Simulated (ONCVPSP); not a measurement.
# Ta: ONCV pseudisation with PBE, fully relativistic reference atom.

ONCVPSP 4.0.1 was run on this input:

```
# ATOM AND REFERENCE CONFIGURATION
# atsym  z   nc   nv     iexc    psfile
  Ta 73.00   10    4        4      upf
#
#   n    l    f
    1    0    2.00
    2    0    2.00
    2    1    6.00
    3    0    2.00
    3    1    6.00
    3    2   10.00
    4    0    2.00
    4    1    6.00
    4    2   10.00
    4    3   14.00
    5    0    2.00
    5    1    6.00
    5    2    3.50
    6    0    1.50
#
# PSEUDOPOTENTIAL AND OPTIMIZATION
# lmax
    2
#
#   l,   rc,      ep,       ncon, nbas, qcut
    0    1.55    0.00    4    6    7.30
    1    1.60    0.00    4    7    7.10
    2    1.85    0.00    3    6    4.80
#
# LOCAL POTENTIAL
# lloc, lpopt,  rc(5),   dvloc0
    4    5    1.15   -1.00
#
# VANDERBILT-KLEINMAN-BYLANDER PROJECTORs
# l, nproj, debl
    0    2    1.60
    1    2    2.00
    2    2    3.40
#
# MODEL CORE CHARGE
# icmod, fcfact, rcfact
    3    2.75    1.40
#
# LOG DERIVATIVE ANALYSIS
# epsh1, epsh2, depsh
   -4.00    5.00    0.02
#
# OUTPUT GRID
# rlmax, drl
    6.00    0.01
#
# TEST CONFIGURATIONS
# ncnf
    4
# nvcnf
#   n    l    f
    4
    5    0    2.00
    5    1    6.00
    5    2    3.00
    6    0    2.00
#
    4
    5    0    2.00
    5    1    6.00
    5    2    3.00
    6    0    1.00
#
    4
    5    0    2.00
    5    1    6.00
    5    2    3.00
    6    0    0.00
#
    4
    5    0    2.00
    5    1    6.00
    5    2    4.00
    6    0    0.00
#
```

Command:

```bash
oncvpspr.x < Ta.dat > Ta.out
```

The program printed (shortened: citation, most of the input echo, consistency checks and plot data are left out):

```
ONCVPSP  (Optimized Norm-Conservinng Vanderbilt PSeudopotential)
relativistic version 4.0.1

test_data: must have ncon+3 <= nbas <= ncon+5, l=   0
 for nproj=2
ERROR: test_data found   1 ERROR; stopping
```

The run stopped because the input breaks a rule of the program on the basis size: nbas must lie between ncon + 3 and ncon + 5.

The run took about 0.03 s on one core of a shared server CPU.
